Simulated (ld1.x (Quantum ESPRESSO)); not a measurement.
**LDA (PZ) TM dataset for Cs, scalar-relativistic all-electron reference.**

The input file (ld1.x (Quantum ESPRESSO) 7.5):

```
&input
   title='Cs', zed=55., rel=1, dft='PZ', iswitch=3,
   config='[Xe] 5d0 6s0.75 6p0',
   nld=3, rlderiv=4.55, eminld=-2.0, emaxld=5.0, deld=0.02
 /
 &inputp
   pseudotype=2, tm=.true., lloc=-2, rcloc=2.05,
   nlcc=.true., rcore=0.70,
   file_pseudopw='Cs.UPF', file_wfcaegen='ae.wfc', file_wfcncgen='nc.wfc', file_beta='beta', file_chi='chi'
 /
3
6S  1  0   0.75   0.00  4.20  4.20  0.0
6P  2  1   0.00   0.00  4.15  4.15  0.0
5D  3  2   0.00   0.00  1.05  1.05  0.0
 &test
   configts(1)='5d0 6s0.75 6p0'
 /
```

Command:

```bash
ld1.x < Cs.in > Cs.out
```

The program printed (shortened: banner, matrices, multipoles, cross overlaps and the repeated all-electron block are left out):

```
Program LD1 v.7.5
     --------------------------- All-electron run ----------------------------

     Cs
     scalar relativistic calculation

     atomic number is 55.00
     dft =PZ   lsd =0 sic =0 latt =0  beta=0.20 tr2=1.0E-14
     Exchange-correlation= PZ
                           (   1   1   0   0   0   0   0)
     mesh =1251 r(mesh) = 101.25750 a.u. xmin = -7.00 dx = 0.01250
     1 Ry =  13.60569312 eV, c = 137.03599908

     n l     nl                  e(Ry)          e(Ha)          e(eV)
     1 0     1S 1( 2.00)     -2628.5192     -1314.2596    -35762.8257
     2 0     2S 1( 2.00)      -412.4616      -206.2308     -5611.8259
     2 1     2P 1( 6.00)      -370.2035      -185.1018     -5036.8753
     3 0     3S 1( 2.00)       -85.7832       -42.8916     -1167.1398
     3 1     3P 1( 6.00)       -72.1830       -36.0915      -982.0999
     4 0     4S 1( 2.00)       -16.2377        -8.1189      -220.9253
     4 1     4P 1( 6.00)       -11.8839        -5.9419      -161.6886
     3 2     3D 1(10.00)       -52.1653       -26.0826      -709.7449
     5 0     5S 1( 2.00)        -2.0649        -1.0324       -28.0940
     5 1     5P 1( 6.00)        -1.0875        -0.5437       -14.7960
     4 2     4D 1(10.00)        -5.5460        -2.7730       -75.4567
     5 2     5D 1( 0.00)        -0.1023        -0.0511        -1.3916
     6 0     6S 1( 0.75)        -0.2282        -0.1141        -3.1049
     6 1     6P 1( 0.00)        -0.1088        -0.0544        -1.4805

     final scf error:  9.7E-15 reached in  30 iterations

     Etot =  -15561.619406 Ry,   -7780.809703 Ha, -211726.618129 eV

     Ekin =   16392.315931 Ry,    8196.157966 Ha,  223028.820133 eV
     Encl =  -37665.678470 Ry,  -18832.839235 Ha, -512467.662534 eV
     Eh   =    6083.402623 Ry,    3041.701312 Ha,   82768.909238 eV
     Exc  =    -371.659490 Ry,    -185.829745 Ha,   -5056.684966 eV

     normalization and overlap integrals

     s(1S/1S) =  1.000000  <r> =   0.0261  <r2> =    0.0009  r(max) =   0.0169
     s(2S/2S) =  1.000000  <r> =   0.1122  <r2> =    0.0149  r(max) =   0.0947
     s(2P/2P) =  1.000000  <r> =   0.0982  <r2> =    0.0118  r(max) =   0.0765
     s(3S/3S) =  1.000000  <r> =   0.2995  <r2> =    0.1025  r(max) =   0.2739
     s(3P/3P) =  1.000000  <r> =   0.2973  <r2> =    0.1025  r(max) =   0.2672
     s(4S/4S) =  1.000000  <r> =   0.6950  <r2> =    0.5455  r(max) =   0.6409
     s(4P/4P) =  1.000000  <r> =   0.7399  <r2> =    0.6233  r(max) =   0.6738
     s(3D/3D) =  1.000000  <r> =   0.2737  <r2> =    0.0885  r(max) =   0.2215
     s(5S/5S) =  1.000000  <r> =   1.7359  <r2> =    3.4013  r(max) =   1.5375
     s(5P/5P) =  1.000000  <r> =   2.0853  <r2> =    4.9727  r(max) =   1.7641
     s(4D/4D) =  1.000000  <r> =   0.8374  <r2> =    0.8170  r(max) =   0.7172
     s(5D/5D) =  1.000000  <r> =   4.8922  <r2> =   29.9009  r(max) =   3.2145
     s(6S/6S) =  1.000000  <r> =   5.3085  <r2> =   31.9633  r(max) =   4.5049
     s(6P/6P) =  1.000000  <r> =   7.2337  <r2> =   59.3695  r(max) =   6.2349

     ------------------------ End of All-electron run ------------------------

     --------------------- Generating NC pseudopotential ---------------------

      Generating local potential from pseudized AE potential:
      Matching radius rcloc =   2.0500
      Enforcing V''(0)=0 (lloc=-2)

      Local pseudo, rcloc= 2.050 Estimated cut-off energy=     7.58 Ry

      Computing core charge for nlcc:

       r > 0.71 : true rho core
       r < 0.71 : rho core = a sin(br)/r    a=  54.15  b=   3.14

      Integrated core pseudo-charge :  29.92

      Wfc   6S  rcut= 4.232  Using Troullier-Martins method

      Wfc   6P  rcut= 4.127  Using Troullier-Martins method

      Wfc   5D  rcut= 1.044  Using Troullier-Martins method

     ------------------- End of pseudopotential generation -------------------

     Computing logarithmic derivative in   4.53324

       Warning: n=3, l=2 expected 0 nodes, found 2
       Setting wfc to zero for this iteration
       (This warning will only be printed once per wavefunction)

     Computing logarithmic derivative in   4.53324
     Computing the partial wave expansion
     R is outside the sphere for l=    0 j= 0.00
     R is outside the sphere for l=    1 j= 0.00
     R is outside the sphere for l=    2 j= 0.00

     ---------------------- Testing the pseudopotential ----------------------

     Cs
     scalar relativistic calculation

     atomic number is 55.00   valence charge is  1.00
     dft =PZ   lsd =0 sic =0 latt =0  beta=0.20 tr2=1.0E-14
     mesh =1251 r(mesh) = 101.25750 xmin = -7.00 dx = 0.01250

     n l     nl             e AE (Ry)        e PS (Ry)    De AE-PS (Ry)
     3 2     5D   1( 0.00)       -0.10228       -0.10228       -0.00000
     1 0     6S   1( 0.75)       -0.22821       -0.22821        0.00000
     2 1     6P   1( 0.00)       -0.10881       -0.10881       -0.00000

     eps = 1.3E-15  iter =  3

     Etot =  -15561.619406 Ry,   -7780.809703 Ha, -211726.618129 eV
     Etotps =   -63.981408 Ry,     -31.990704 Ha,    -870.511400 eV

     Ekin =       0.074066 Ry,       0.037033 Ha,       1.007713 eV
     Encl =      -0.341827 Ry,      -0.170913 Ha,      -4.650789 eV
     Ehrt =       0.095309 Ry,       0.047655 Ha,       1.296746 eV
     Ecxc =     -63.918657 Ry,     -31.959329 Ha,    -869.657639 eV
     (Ecc =     -63.734856 Ry,     -31.867428 Ha,    -867.156890 eV)
     Epseu=       0.109702 Ry,       0.054851 Ha,       1.492568 eV

     ---------------------- End of pseudopotential test ----------------------
```

Note: ghost states, extra bound levels that the all-electron valence spectrum of the same l lacks: s at -29.4 eV, p at -6.6 eV, d at -2.82 eV. A true bound ghost makes a file unfit for plane-wave use. The 5d radius (1.05 bohr) lies inside the outermost node of the all-electron wave (1.06 bohr), which a nodeless pseudo-wave cannot match soundly.

Generation and configuration tests took about 5.9 s on one core of a shared server CPU.

Transferability test of the new file with ld1.x, input:

```
&input
   title='Cs', zed=55., rel=1, dft='PZ', iswitch=2,
   config='[Xe] 5d0 6s0.75 6p0'
 /
 &test
   file_pseudo='Cs.UPF', nconf=8,
   configts(1)='5d0 6s0.75 6p0',
   configts(2)='5d0 6s1 6p0',
   configts(3)='5d0 6s0.5 6p0',
   configts(4)='5d0 6s0 6p1',
   configts(5)='5d1 6s0 6p0',
   configts(6)='5d0.5 6s0.5 6p0',
   configts(7)='5d0 6s0.75 6p0', lsdts(7)=1,
   configts(8)='5d0 6s1 6p0', lsdts(8)=1
 /
```

```bash
ld1.x < Cs.test.in > Cs.test.out
```

Pseudopotential blocks of its output, shortened (energy terms left out; the distinct warnings before each block abridged to one line each):

```
     Warning: n=3, l=2 expected 0 nodes, found 2
     ---------------------- Testing the pseudopotential ----------------------

     n l     nl             e AE (Ry)        e PS (Ry)    De AE-PS (Ry)
     3 2     5D   1( 0.00)       -0.10228       -0.10228        0.00000
     1 0     6S   1( 0.75)       -0.22821       -0.22821        0.00000
     2 1     6P   1( 0.00)       -0.10881       -0.10881       -0.00000

     eps = 2.6E-17  iter =  3

     Etot =  -15561.619406 Ry,   -7780.809703 Ha, -211726.618129 eV
     Etotps =   -63.981408 Ry,     -31.990704 Ha,    -870.511401 eV

     ---------------------- End of pseudopotential test ----------------------

          ---------------------- Testing the pseudopotential ----------------------

     n l     nl             e AE (Ry)        e PS (Ry)    De AE-PS (Ry)
     3 2     5D   1( 0.00)       -0.03531       -0.03531        0.00000
     1 0     6S   1( 1.00)       -0.16370       -0.16344       -0.00025
     2 1     6P   1( 0.00)       -0.05729       -0.05728       -0.00002

     eps = 6.3E-15  iter =  4

     Etot =  -15561.668336 Ry,   -7780.834168 Ha, -211727.283857 eV
     Etotps =   -64.030300 Ry,     -32.015150 Ha,    -871.176608 eV
     dEtot_ae =      -0.048930 Ry
     dEtot_ps =      -0.048892 Ry,   Delta E=      -0.000038 Ry

     ---------------------- End of pseudopotential test ----------------------

          ---------------------- Testing the pseudopotential ----------------------

     n l     nl             e AE (Ry)        e PS (Ry)    De AE-PS (Ry)
     3 2     5D   1( 0.00)       -0.17554       -0.17554        0.00000
     1 0     6S   1( 0.50)       -0.29471       -0.29543        0.00072
     2 1     6P   1( 0.00)       -0.16225       -0.16242        0.00017

     eps = 4.7E-16  iter =  4

     Etot =  -15561.554070 Ry,   -7780.777035 Ha, -211725.729192 eV
     Etotps =   -63.915989 Ry,     -31.957995 Ha,    -869.621335 eV
     dEtot_ae =       0.065336 Ry
     dEtot_ps =       0.065419 Ry,   Delta E=      -0.000083 Ry

     ---------------------- End of pseudopotential test ----------------------

          ---------------------- Testing the pseudopotential ----------------------

     n l     nl             e AE (Ry)        e PS (Ry)    De AE-PS (Ry)
     3 2     5D   1( 0.00)       -0.08964       -0.08964        0.00000
     1 0     6S   1( 0.00)       -0.20902       -0.21043        0.00141
     2 1     6P   1( 1.00)       -0.09723       -0.09749        0.00026

     eps = 1.6E-17  iter =  6

     Etot =  -15561.559859 Ry,   -7780.779930 Ha, -211725.807957 eV
     Etotps =   -63.921506 Ry,     -31.960753 Ha,    -869.696388 eV
     dEtot_ae =       0.059547 Ry
     dEtot_ps =       0.059902 Ry,   Delta E=      -0.000356 Ry

     ---------------------- End of pseudopotential test ----------------------

          BEWARE! Errors in PS-KS equations
     Warning: n=1, l=0 expected 0 nodes, found 1
     Warning: n=2, l=1 expected 0 nodes, found 1
     ---------------------- Testing the pseudopotential ----------------------

     n l     nl             e AE (Ry)        e PS (Ry)    De AE-PS (Ry)
     3 2     5D   1( 1.00)       -0.04558       -0.04558        0.00000
     1 0     6S   1( 0.00)       -0.17016       -0.17016        0.00000
     2 1     6P   1( 0.00)       -0.07046       -0.09160        0.02114  !

     eps = 3.5E-30  iter =  3

     Etot =  -15561.541833 Ry,   -7780.770916 Ha, -211725.562699 eV
     Etotps =   -63.780434 Ry,     -31.890217 Ha,    -867.777008 eV
     dEtot_ae =       0.077573 Ry
     dEtot_ps =       0.200974 Ry,   Delta E=      -0.123401 Ry

     ---------------------- End of pseudopotential test ----------------------

          BEWARE! Errors in PS-KS equations
     ---------------------- Testing the pseudopotential ----------------------

     n l     nl             e AE (Ry)        e PS (Ry)    De AE-PS (Ry)
     3 2     5D   1( 0.50)       -0.03947       -0.03947        0.00000
     1 0     6S   1( 0.50)       -0.16610       -0.29543        0.12932  !
     2 1     6P   1( 0.00)       -0.06372       -0.04137       -0.02235  !

     eps = 4.9E-15  iter = 13

     Etot =  -15561.604612 Ry,   -7780.802306 Ha, -211726.416851 eV
     Etotps =   -63.935725 Ry,     -31.967862 Ha,    -869.889852 eV
     dEtot_ae =       0.014794 Ry
     dEtot_ps =       0.045683 Ry,   Delta E=      -0.030889 Ry

     ---------------------- End of pseudopotential test ----------------------

          ---------------------- Testing the pseudopotential ----------------------

     n l     nl             e AE (Ry)        e PS (Ry)    De AE-PS (Ry)
     3 2     5D   1( 0.00)       -0.11022       -0.11022        0.00000
     1 0     6S   1( 0.75)       -0.23886       -0.23889        0.00003
     2 1     6P   1( 0.00)       -0.11643       -0.11646        0.00003
     3 2     5D   2( 0.00)       -0.08635       -0.08635        0.00000
     1 0     6S   2( 0.00)       -0.20747       -0.20787        0.00040
     2 1     6P   2( 0.00)       -0.09090       -0.09110        0.00021

     eps = 6.0E-16  iter =  4

     Etot =  -15561.624542 Ry,   -7780.812271 Ha, -211726.688010 eV
     Etotps =   -63.986503 Ry,     -31.993251 Ha,    -870.580718 eV
     dEtot_ae =      -0.005136 Ry
     dEtot_ps =      -0.005095 Ry,   Delta E=      -0.000041 Ry

     ---------------------- End of pseudopotential test ----------------------

          ---------------------- Testing the pseudopotential ----------------------

     n l     nl             e AE (Ry)        e PS (Ry)    De AE-PS (Ry)
     3 2     5D   1( 0.00)       -0.04350       -0.05655        0.01305  !
     1 0     6S   1( 1.00)       -0.17527       -0.17507       -0.00021
     2 1     6P   1( 0.00)       -0.06487       -0.06486       -0.00001
     3 2     5D   2( 0.00)       -0.01568       -0.01568        0.00000
     1 0     6S   2( 0.00)       -0.13810       -0.13808       -0.00001
     2 1     6P   2( 0.00)       -0.03688       -0.03694        0.00006

     eps = 9.3E-15  iter =  5

     Etot =  -15561.676265 Ry,   -7780.838132 Ha, -211727.391740 eV
     Etotps =   -64.038201 Ry,     -32.019100 Ha,    -871.284110 eV
     dEtot_ae =      -0.056859 Ry
     dEtot_ps =      -0.056793 Ry,   Delta E=      -0.000066 Ry

     ---------------------- End of pseudopotential test ----------------------
```
